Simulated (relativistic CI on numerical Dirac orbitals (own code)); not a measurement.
## Rg³⁺: what numerical and physical settings do to a radial Dirac CI calculation

Reference input:

```
atom Rg  Z=111  charge=3  electrons=108
nucleus A=282  rms_radius_fm=6.0522
hamiltonian dirac-coulomb  breit=on  qed=on  c_scale=1
orbitals kli  potential=per-configuration
slater_scale 1
correlation none
mixing on
grid step=0.0125 r_max=80.9
scf mixing=0.4 start=green max_iterations=150 tolerance=2e-08 node_fill=0.05
configurations
  [Rn] 5f14 6d6 7s2
  [Rn] 5f14 6d7 7s
  [Rn] 5f14 6d8
  [Rn] 5f14 6d7 7p
  [Rn] 5f14 6d7 7d
end
```

Computed lowest total energy -46036.68069 Ha, first excitation 516.7 cm⁻¹, 65 SCF steps. Runs with settings changed; * marks those that are bad on purpose:

```csv
Changed,Outcome,Lowest level,ΔE (Ha),First excitation (cm⁻¹),SCF steps,Message
start potential bare,converged,6d7.7s 3P_2,7.28e-12,516.7,153,
node fill of the KLI weights 0,converged,6d7.7s 3P_2,0.0316,504.4,65,
"QED terms off, Breit term off, Slater scale 0.6",converged,6d7.7s 3P_2,-132,454.2,65,
node fill of the KLI weights 5 *,converged,6d8 3F_4,1.1,2013.0,71,
grid step 0.3 *,not converged,,,,33,SCF of 1s2 2s2 2p6 3s2 3p6 3d10 4s2 4p6 4d10 4f14 5s2 5p6 5d10 5f14 6s2 6p6 6d6 7s2 stopped: an orbital could not be found
```

With so few configurations and no correlation the model can put configurations in the wrong order.
